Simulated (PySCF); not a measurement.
Nuclear quadrupole coupling in `F/C=C1/C[C@@H]1B(F)F`

C4H4BF3.
Cartesian coordinates in Å at the PBE0-D3(BJ)/def2-SVP level; atoms count from 1:
```xyz
12
C4H4BF3 angstrom
F      1.3934    1.5633    1.7190
C      1.6285    0.5145    0.9319
C      0.6570   -0.1757    0.3701
C      0.2217   -1.2287   -0.5210
C     -0.7994   -0.2986    0.1664
B     -1.4774    0.8123   -0.6711
F     -0.8751    1.3308   -1.7271
F     -2.6719    1.2876   -0.3712
H      2.6930    0.2964    0.8100
H      0.2507   -2.2653   -0.1694
H      0.3769   -1.1041   -1.5984
H     -1.3747   -0.7347    0.9911
```

Field gradients from the PBE0/pcSseg-1 density (PySCF, non-relativistic), principal values in atomic units, ordered |Vxx| ≤ |Vyy| ≤ |Vzz|:

```json
{"atom": "B6", "Vxx": "-0.0675", "Vyy": "-0.2965", "Vzz": "0.3641"}
```

**Question.** Find the asymmetry η = (Vxx − Vyy)/Vzz and the couplings χ = eQV/h (234.96 MHz × Q in barn × V in au), with Q(11B) = 0.04059 b.

**Answer.** 
```
atom             environment  nucleus     η  χzz (MHz)  χxx (MHz)  χyy (MHz)
  B6  three-coordinate boron      11B  0.63      3.472     -0.644     -2.828
```

**Question.** What is Vzz at B6 in SI units (1 au = 9.71736 × 10²¹ V/m²)?

**Answer.** 0.3641 au = 3.538 × 10²¹ V/m².

**Question.** And the gradient at the other heavy atoms, for which no coupling is worked out here?

**Answer.** 
```csv
atom,environment,Vzz (au),η
F1,vinyl fluorine,2.933,0.16
C2,vinylic C–F carbon,0.386,0.97
C3,fully substituted alkene carbon,-0.142,0.87
C4,allylic carbon,0.196,0.30
C5,sp3 carbon bound to boron,0.196,0.67
F7,boron-bound fluorine,1.369,0.69
F8,boron-bound fluorine,1.370,0.77
```

Were the hydrogens deuterons (Q(2H) = 0.00286 b), χzz would run from 198 kHz (H9) to 202 kHz (H10 and H12).

Isolated species at its PBE0-D3(BJ)/def2-SVP geometry (one conformer only). With so small a basis the couplings can be 20 % off.

These values come from a run that also computed NMR shieldings. Hardware: one thread, Arm Neoverse N1, on a shared host. Cost: 24 s.
